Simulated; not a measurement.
Rf VIII, 97 electrons, occupied as [Rn] 5f11. Calculated with a radial shooting solver on a logarithmic mesh with Libxc functionals: Dirac Kohn-Sham, relativistic LDA (MacDonald-Vosko exchange, VWN5 correlation), spin-unpolarised, spherical densities, finite nucleus; open shells fill j = l - 1/2 first; Fermi nuclear charge, rms radius 5.95 fm (estimated from 0.836 A^(1/3) + 0.57 fm).

Normalised radial functions P(r) = r R(r) (large component), r in bohr:

r           6p3/2    5f7/2
0.001817   0.0065   0.0000
0.002844   0.0142   0.0000
0.004416   0.0294   0.0000
0.006913   0.0587   0.0001
0.01073    0.1069   0.0004
0.0168     0.1713   0.0019
0.02608    0.2111   0.0085
0.04083    0.1358   0.0352
0.06339   -0.1074   0.1199
0.09922   -0.2849   0.3247
0.1541     0.0399   0.5934
0.2411     0.3907   0.5544
0.3744    -0.2183  -0.1699
0.586     -0.4709  -1.0426
0.9099     0.6010  -1.0757
1.424      0.9938  -0.5186
2.211      0.3752  -0.1143
3.461      0.0313  -0.0071
5.374      0.0003  -0.0001

6p3/2: eigenvalue -116.71 eV, 4 radial nodes at r = 0.0536, 0.149, 0.335, 0.729 bohr, <r> = 1.37 bohr, 90 % of the charge inside 1.94 bohr. 5f7/2: eigenvalue -115.08 eV, 1 radial node at r = 0.346 bohr, <r> = 0.876 bohr, 90 % of the charge inside 1.34 bohr.

The calculation behind this took 0.19 s of wall time on one thread (processor not recorded).
